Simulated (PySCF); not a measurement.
Species: Mo(C2H4)(CO)5, C7H4MoO5 (singlet state).
Geometry (PBE0-D3(BJ)/def2-SVP, Å), atoms numbered from 1 in this order:
```
atom  x, y, z in Å
Mo1    0.0021    0.0014   -0.5193
C2    -0.0021   -0.6934    1.8001
C3    -0.0138    0.6866    1.8031
H4    -0.9252   -1.2576    1.9565
H5     0.9288   -1.2408    1.9677
H6     0.9083    1.2483    1.9727
H7    -0.9456    1.2354    1.9617
C8    -0.0099    0.0053   -2.5173
O9    -0.0226    0.0066   -3.6635
C10    2.0448    0.0040   -0.4931
O11    3.1889    0.0048   -0.4908
C12   -2.0406   -0.0035   -0.4935
O13   -3.1846   -0.0064   -0.4909
C14    0.0044    2.0447   -0.6328
O15    0.0077    3.1839   -0.7263
C16    0.0114   -2.0404   -0.6385
O17    0.0194   -3.1792   -0.7355
```

Theory: PySCF 2.14.0, density-fitted response routines, TDDFT CAM-B3LYP/def2-SVPD, vertical, gas phase, core orbitals frozen in the response, def2 core potentials past Kr. Spin–orbit coupling is left out.

Transition dipole moments from the ground state, in atomic units and in the frame of the coordinates above (overall signs are arbitrary), for the states with f of 0.002 or more among the lowest 10:

```csv
state,E (eV),μx,μy,μz
S2,3.736,0.220,0.002,0.003
S8,4.294,0.425,-0.002,-0.002
S9,4.340,0.006,0.000,-0.569
S10,4.479,0.000,-0.277,0.000
```

Task: What oscillator strength does each state have?

Result: f = (2/3) ΔE |μ|² with ΔE in hartree (27.2114 eV).

```json
{"state": "S2", "|μ|² (au)": "0.048", "|μ| (D)": "0.56", "f": "0.004"}
{"state": "S8", "|μ|² (au)": "0.181", "|μ| (D)": "1.08", "f": "0.019"}
{"state": "S9", "|μ|² (au)": "0.323", "|μ| (D)": "1.45", "f": "0.034"}
{"state": "S10", "|μ|² (au)": "0.077", "|μ| (D)": "0.71", "f": "0.008"}
```

Task: Which bond between heavy atoms lies closest to the direction of the S9 transition dipole?

Result: Mo1–C8 and C8–O9, at 1° from it; next Mo1–C3 and Mo1–C2 at 16°.

Task: What angle do the transition dipoles of S8 and S9 make?

Result: |cos θ| = |μa·μb| / (|μa| |μb|) = 0.02, so θ ≈ 89° (taken between 0 and 90°, since the signs are arbitrary).

Task: How is the summed strength of these states shared among x, y and z?

Result: (2/3) Σ ΔE μα² gives 0.023 for x, 0.008 for y and 0.034 for z, 0.066 in all.

Task: What peak molar absorption coefficient would the strongest computed level give as a lone Gaussian band 0.5 eV wide at half height?

Result: ε(max) = 2.175×10⁸ f / FWHM, with the width in cm⁻¹. S9: 2.175×10⁸ × 0.0344 / 4033 ≈ 1900 L mol⁻¹ cm⁻¹.

Time: 7.0 min (grids of density and orbitals included); peak memory 2.0 GiB. Hardware: one thread of an AMD EPYC, shared host.
